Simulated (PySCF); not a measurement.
# Electronic structure of At⁺ (astatine, charge +1) at the LDA level

Configuration: [Xe] 4f14 5d10 6s2 6p4, high-spin 3P determinant. Calculation: PySCF 2.14, in cc-pVTZ-PP with ECP60MDF; a scalar-relativistic core potential.

| Item | Value |
| --- | --- |
| Total energy | -261.7745 hartree |
| One-electron energy | -446.4460 hartree |
| Hartree (Coulomb) energy | 203.5025 hartree |
| Exchange-correlation energy | -18.8310 hartree |
| ⟨S²⟩ | 2.0011 |
| ⟨L²⟩ | 2.014 |
| Sum of ⟨r⟩ | 32.32 bohr |
| Sum of ⟨r²⟩ | 57.97 bohr² |
| Traceless quadrupole moment −½Σ⟨3z² − r²⟩ along its main axis | -2.54 e·bohr² |
| Time after the integrals | 0.38 s of wall time on 1 thread of Neoverse-V1 (shared host) |

| shell | electrons | mean orbital energy (eV) | spread (eV) | rms radius, mean of both spins (bohr) |
| --- | --- | --- | --- | --- |
| 5s α | 1 | -194.66 | 0 | 0.847 |
| 5s β | 1 | -194.47 | 0 | 0.847 |
| 5p α | 3 | -126.50 | 0.627 | 0.959 |
| 5p β | 3 | -126.31 | 0.496 | 0.959 |
| 5d α | 5 | -48.513 | 0.724 | 1.21 |
| 5d β | 5 | -48.194 | 0.522 | 1.21 |
| 6s α | 1 | -28.598 | 0 | 2.03 |
| 6s β | 1 | -27.519 | 0 | 2.03 |
| 6p α | 3 | -15.276 | 0.990 | 2.65 |
| 6p β | 1 | -13.999 | 0 | 2.65 |

Energies and moments cover only the electrons outside the core potential. Spin-orbit coupling is strong in this species (close to jj coupling), so the high-spin LS determinant is a model state, not a physical level.
